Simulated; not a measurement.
`C#[C][Zr]([OH])([Cl])[N](C)C` and `C#[C][Hf]([OH])([Cl])[N](C)C` differ in one element.

PBE0-D4/def2-TZVP geometries, multiplicity 1. Each molecule was computed in one conformer, which needn't be the lowest.

Elements past krypton have def2 core potentials.

| property | `C#[C][Zr]([OH])([Cl])[N](C)C` |
| --- | --- |
| size of the dipole moment (PBE/def2-TZVPP) / D | 2.90 |
| size of the dipole moment (ωB97M-V/def2-TZVPP) / D | 2.80 |
| LUMO energy (PBE/def2-TZVPP) / eV | -2.24 |
| zero-point energy (PBE0-D4/def2-TZVP) / kJ/mol | 297.5 |
| HOMO–LUMO gap (ωB97M-V/def2-TZVPP) / eV | 9.69 |
| HOMO energy (ωB97M-V/def2-TZVPP) / eV | -9.10 |

Question: What does the change do to each property? (Estimate.)

Answer: the program gave:
```json
{"property": "size of the dipole moment (PBE/def2-TZVPP) / D", "`C#[C][Hf]([OH])([Cl])[N](C)C`": "2.68", "shift": "-0.22"}
{"property": "size of the dipole moment (ωB97M-V/def2-TZVPP) / D", "`C#[C][Hf]([OH])([Cl])[N](C)C`": "2.58", "shift": "-0.22"}
{"property": "LUMO energy (PBE/def2-TZVPP) / eV", "`C#[C][Hf]([OH])([Cl])[N](C)C`": "-1.92", "shift": "0.32"}
{"property": "zero-point energy (PBE0-D4/def2-TZVP) / kJ/mol", "`C#[C][Hf]([OH])([Cl])[N](C)C`": "297.1", "shift": "-0.4"}
{"property": "HOMO–LUMO gap (ωB97M-V/def2-TZVPP) / eV", "`C#[C][Hf]([OH])([Cl])[N](C)C`": "9.91", "shift": "0.22"}
{"property": "HOMO energy (ωB97M-V/def2-TZVPP) / eV", "`C#[C][Hf]([OH])([Cl])[N](C)C`": "-9.01", "shift": "0.09"}
```

With PBE0 the HOMO rises by 0.10 eV and the LUMO rises by 0.33 eV, so the gap widens by about 0.23 eV. PBE moves the HOMO by 0.11 eV and ωB97M-V by 0.09 eV. Dipoles are sizes alone; their direction can turn.

Positive LUMOs are unbound, so they and the gaps depend on the basis.

Wall-clock times of runs on species here (16 atoms): PBE0-D4/def2-TZVPP single point (2 runs), 3.9 s each; B97M-V/def2-TZVPP single point (2 runs), 4.8 to 7.5 s each; wB97M-V/def2-TZVPP single point (2 runs), 9 to 9.1 s each; PBE0-D4/def2-TZVP relaxation (2 runs), 54 to 66 s each; PBE0-D4/def2-TZVP vibrational analysis (2 runs), 2.9 to 3.1 min each. They ran on one NVIDIA H100 GPU, with 2 threads of AMD EPYC 7R13. The hosts and some GPUs were shared, and the program was a development build.
